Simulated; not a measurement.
Born–Oppenheimer molecular dynamics of C₄H₉BS (15 atoms, charge 0, multiplicity 1). It goes on from the last frame of an earlier run, with new velocities.

Level of theory: UKS PBE-D4/STO-3G.

```json
{
  "ensemble": "NVT, Langevin thermostat",
  "time step": "0.25 fs",
  "steps asked": "150",
  "set temperature": "1500 K",
  "friction": "0.001 /fs",
  "masses": "H 10 u",
  "seed": "205554"
}
```

First frame:

```xyz
15
Properties=species:S:1:pos:R:3
C -1.930 1.092 1.729
C -1.578 0.579 0.544
B -0.678 1.451 -0.478
S 0.624 0.934 -1.528
C 0.861 -0.924 -1.270
C 1.944 -1.229 -0.240
H -2.481 0.576 2.517
H -1.671 2.078 2.096
H -1.880 -0.430 0.282
H -0.920 2.610 -0.533
H 1.161 -1.333 -2.241
H -0.117 -1.400 -1.001
H 2.169 -2.330 -0.376
H 2.864 -0.665 -0.422
H 1.596 -1.013 0.801
```

(1) What does the run give?

(2) What happens to the structure?

(3) How do temperature and energy run in time?

Answers

(1) All steps were run.

```
steps done                                               : 150
time covered                                             : 37.5 fs
mean temperature over the second half                    : 1043 K
spread of the potential energy over the second half      : 15.9 meV per atom
mean potential energy of the second half above the start : 66.4 meV per atom
```

The mean temperature of the second half is 30 % below the set value. A run of 0.037 ps of so small a system gives no equilibrium averages. Limits of this set-up: minimal basis.

(2) The same pairs are bonded in the first frame and the last. Pairs count as bonded within 1.25 times the sum of covalent radii (0.12 Å more for H–H). This is one draw of velocities; another would differ in detail.

(3) 
```json
{"time (fs)": "0.0", "T (K)": "1400", "potential energy less start (eV)": "0.000"}
{"time (fs)": "1.2", "T (K)": "1355", "potential energy less start (eV)": "0.108"}
{"time (fs)": "2.5", "T (K)": "1158", "potential energy less start (eV)": "0.503"}
{"time (fs)": "3.8", "T (K)": "976", "potential energy less start (eV)": "0.969"}
{"time (fs)": "5.0", "T (K)": "878", "potential energy less start (eV)": "1.225"}
{"time (fs)": "6.2", "T (K)": "901", "potential energy less start (eV)": "1.179"}
{"time (fs)": "7.5", "T (K)": "988", "potential energy less start (eV)": "0.999"}
{"time (fs)": "8.8", "T (K)": "1019", "potential energy less start (eV)": "0.884"}
{"time (fs)": "10.0", "T (K)": "1055", "potential energy less start (eV)": "0.905"}
{"time (fs)": "11.2", "T (K)": "985", "potential energy less start (eV)": "1.032"}
{"time (fs)": "12.5", "T (K)": "894", "potential energy less start (eV)": "1.200"}
{"time (fs)": "13.8", "T (K)": "844", "potential energy less start (eV)": "1.364"}
{"time (fs)": "15.0", "T (K)": "770", "potential energy less start (eV)": "1.514"}
{"time (fs)": "16.2", "T (K)": "706", "potential energy less start (eV)": "1.627"}
{"time (fs)": "17.5", "T (K)": "684", "potential energy less start (eV)": "1.674"}
{"time (fs)": "18.8", "T (K)": "709", "potential energy less start (eV)": "1.632"}
{"time (fs)": "20.0", "T (K)": "785", "potential energy less start (eV)": "1.491"}
{"time (fs)": "21.2", "T (K)": "900", "potential energy less start (eV)": "1.274"}
{"time (fs)": "22.5", "T (K)": "1025", "potential energy less start (eV)": "1.029"}
{"time (fs)": "23.8", "T (K)": "1090", "potential energy less start (eV)": "0.852"}
{"time (fs)": "25.0", "T (K)": "1099", "potential energy less start (eV)": "0.808"}
{"time (fs)": "26.2", "T (K)": "1051", "potential energy less start (eV)": "0.896"}
{"time (fs)": "27.5", "T (K)": "976", "potential energy less start (eV)": "1.035"}
{"time (fs)": "28.8", "T (K)": "954", "potential energy less start (eV)": "1.115"}
{"time (fs)": "30.0", "T (K)": "976", "potential energy less start (eV)": "1.078"}
{"time (fs)": "31.2", "T (K)": "1059", "potential energy less start (eV)": "0.940"}
{"time (fs)": "32.5", "T (K)": "1159", "potential energy less start (eV)": "0.784"}
{"time (fs)": "33.8", "T (K)": "1227", "potential energy less start (eV)": "0.702"}
{"time (fs)": "35.0", "T (K)": "1221", "potential energy less start (eV)": "0.735"}
{"time (fs)": "36.2", "T (K)": "1194", "potential energy less start (eV)": "0.853"}
{"time (fs)": "37.5", "T (K)": "1125", "potential energy less start (eV)": "0.976"}
```

The run took 9.2 min on 1 thread of Intel(R) Xeon(R) Platinum 8375C CPU @ 2.90GHz (Ice Lake), on a shared host, peak memory 0.15 GiB.
